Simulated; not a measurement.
Consider the ligand exchange at a B–C bond: `BC(=O)O` + HCl → `BCl` + `O=CO`.

Program: an electronic-structure code. Geometries: PBE0-D4/def2-TZVP. ΔE: electronic, gas phase. CCSD(T)/CBS is the MP2 limit (def2-TZVPP, def2-QZVPP) plus CCSD(T) − MP2 in def2-TZVPP, frozen cores. This one scheme is used for every species. Functionals use def2-TZVPP. B3LYP here is the variant with VWN-RPA as its local correlation; programs differ in this. Each species was taken in one conformer, which may not be the lowest.

Is it downhill or uphill in electronic energy at CCSD(T)/CBS, and by how much? (Estimate.)

The calculation gave: Downhill: ΔE = -22.2 kcal/mol.

What do these levels give: BLYP-D4, PBE0-D4, B3LYP-D4, r2SCAN0-D4, ωB97M-V, B2PLYP, PBE-QIDH, r2SCAN, r2SCANh, MP2/def2-SVP, MP2/def2-QZVPP, SCS-MP2/def2-QZVPP? (Best estimate.)

Computed: BLYP-D4 -20.7, PBE0-D4 -22.2, B3LYP-D4 -21.7, r2SCAN0-D4 -22.7, ωB97M-V -22.6, B2PLYP -22.7, PBE-QIDH -23.3, r2SCAN -21.8, r2SCANh -22.3, MP2/def2-SVP -26.6, MP2/def2-QZVPP -23.6, SCS-MP2/def2-QZVPP -23.4 kcal/mol.

Largest T1 diagnostic among the species: 0.019.

Leaving LDA and LC-ωPBE aside and taking each functional with its dispersion term where it has one, the values spread over 2.6 kcal/mol, from PBE-QIDH to BLYP-D4. LDA lies +1.1 kcal/mol from PBE without D4. From r2SCAN to r2SCAN0 (25 % exact exchange), in def2-TZVPP and without D4, ΔE moves by −1.0 kcal/mol.

Wall-clock times of runs on species here (2 to 7 atoms): CCSD(T)/def2-SVP single point (4 runs), 0.1 to 1.6 s each; LC-wPBE/def2-TZVPP single point (2 runs), 1.6 to 1.8 s each; CCSD(T)/def2-TZVPP single point (4 runs), 0.25 to 30 s each; PBE0-D4/def2-TZVP vibrational analysis (4 runs), 1.5 to 59 s each. They ran on 2 threads of AMD EPYC or Arm Neoverse V1 (where recorded). Some hosts were shared, and the program was a development build.
